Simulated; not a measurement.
The numbers below are computed, except where a source is named.
Species: Fl I. Configuration: [Rn] 5f14 6d8 7s2 7p2 6f2 (a chosen configuration; the ground configuration is not known).

Level of theory: scalar-relativistic Kohn-Sham, SCAN, spin-unpolarised, spherical densities, finite nucleus; meta-GGA in the generalised Kohn-Sham scheme; Fermi nuclear charge, rms radius 6.1 fm (estimated from 0.836 A^(1/3) + 0.57 fm) (a radial shooting solver on a logarithmic mesh with Libxc functionals).

Energy parts (eV):
| part | energy |
|---|---|
| total | -1339789.11 |
| kinetic | 1802584.27 |
| electron-nucleus | -3594656.18 |
| Hartree | 471498.92 |
| exchange-correlation | -19216.12 |

Orbitals (lengths in bohr, moments of r in powers of bohr; r(90%) holds 90 % of the orbital's charge):
orbital	occ.	eigenvalue (eV)	<r^2>	r(90%)	<r>
1s	2	-202037.8	0.0001318	0.0181	0.009467
2s	2	-41570.24	0.001909	0.0631	0.03977
2p	6	-30809.44	0.002034	0.0669	0.04059
3s	2	-11226.49	0.01248	0.154	0.1041
3p	6	-8358.157	0.01525	0.172	0.1144
3d	10	-6678.299	0.01311	0.164	0.1060
4s	2	-3261.329	0.05572	0.317	0.2221
4p	6	-2333.287	0.07143	0.361	0.2508
4d	10	-1691.986	0.07727	0.381	0.2594
4f	14	-1106.992	0.06961	0.373	0.2459
5s	2	-877.2033	0.2142	0.615	0.4378
5p	6	-568.4404	0.2889	0.717	0.5077
5d	10	-332.6093	0.3682	0.820	0.5706
5f	14	-118.1074	0.5207	1.00	0.6707
6s	2	-180.2405	0.8692	1.24	0.8839
6p	6	-95.6840	1.349	1.56	1.099
6d	8	-33.7259	2.461	2.16	1.472
6f	2	-0.4966	121.7	16.0	10.08
7s	2	-29.2569	4.568	2.88	2.024
7p	2	-12.9576	8.554	3.98	2.761

The highest occupied level is 6f at -0.497 eV. Summed over all electrons, <r^2> = 314.9 bohr^2, which gives a Langevin (diamagnetic) susceptibility term of -249 x 10^-6 cm^3/mol.

Time and hardware: the run behind this took 0.21 s of wall time on one thread (processor not recorded).
